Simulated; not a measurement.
Reactions of `B[SiH2][InH2]`.

Computed with an electronic-structure code on PBE0-D4/def2-TZVP structures; ΔE is electronic, products minus reactants. CCSD(T)/CBS adds triple-zeta CCSD(T) − MP2 to the extrapolated MP2 energy (def2 sets, frozen cores). This one scheme is used for every species. Double bonds are as drawn, so ΔE can hold a change between cis and trans. Elements past krypton have def2 core potentials. For Ga, I, In outer-core shells are correlated without core-valence functions, which leaves a few kJ/mol of doubt a bond. Scalar relativity is left out up to krypton. Each species was taken in one conformer, which may not be the lowest. Close contacts that the SMILES don't draw, and that count in the energies: I···B 2.47 Å in `BC(Cl)I`.

```
                                                                               reaction  CCSD(T)/CBS(def2) (kJ/mol)
`B[SiH2][InH2]` + `[SiH3][SiH2]N[SiH2]Cl` → `BN([SiH2][SiH3])[SiH2]Cl` + `[SiH3][InH2]`                        -115
                                `B[SiH2][InH2]` + `OBOBF` → `FB[O][InH2]` + `B[SiH2]BO`                           ?
                   `B[SiH2][InH2]` + `[SH][GaH][Cl]` → `B[S][GaH][Cl]` + `[SiH3][InH2]`                         -79
                      `B[SiH2][InH2]` + `C[SiH](S)Cl` → `BS[SiH](C)Cl` + `[SiH3][InH2]`                           ?
                      `B[SiH2][InH2]` + `C=CCN[SiH3]` → `BNCC=C` + `[SiH3][SiH2][InH2]`                        -117
                                  `B[SiH2][InH2]` + `ClCI` → `BC(Cl)I` + `[SiH3][InH2]`                         -30
                                        `B[SiH2][InH2]` + `BO` → `B[SiH2]BO` + `[InH3]`                           ?
                    `B[SiH2][InH2]` + `N/C=C/[SiH3]` → `N[SiH2][InH2]` + `B/C=C/[SiH3]`                         -80
                                      `B[SiH2][InH2]` + `CCO` → `B[SiH2]OCC` + `[InH3]`                         -20
                                `B[SiH2][InH2]` + `COCOC` → `B[SiH2]COC` + `C[O][InH2]`                           4
```

Problem. Fill in the missing values. (An estimate is asked.)

Solution. Computed: `B[SiH2][InH2]` + `OBOBF` → `FB[O][InH2]` + `B[SiH2]BO`: +119.6 kJ/mol; `B[SiH2][InH2]` + `C[SiH](S)Cl` → `BS[SiH](C)Cl` + `[SiH3][InH2]`: -84.7 kJ/mol; `B[SiH2][InH2]` + `BO` → `B[SiH2]BO` + `[InH3]`: +81.4 kJ/mol.

Largest T1 diagnostic: 0.017, for `C[O][InH2]`.

Wall times of runs on species here (4 to 15 atoms): PBE0-D4/def2-TZVP relaxation (26 runs), 3.9 to 84 s each on 2 to 4 threads, plus one NVIDIA H100 GPU for one of the runs; PBE0-D4/def2-TZVP vibrational analysis (24 runs), 13 s to 6.3 min each on 2 to 4 threads. They ran on various AMD EPYC, Arm Neoverse and Intel Xeon processors (where recorded). Some hosts and some GPUs were shared with other jobs. The program was a development build.
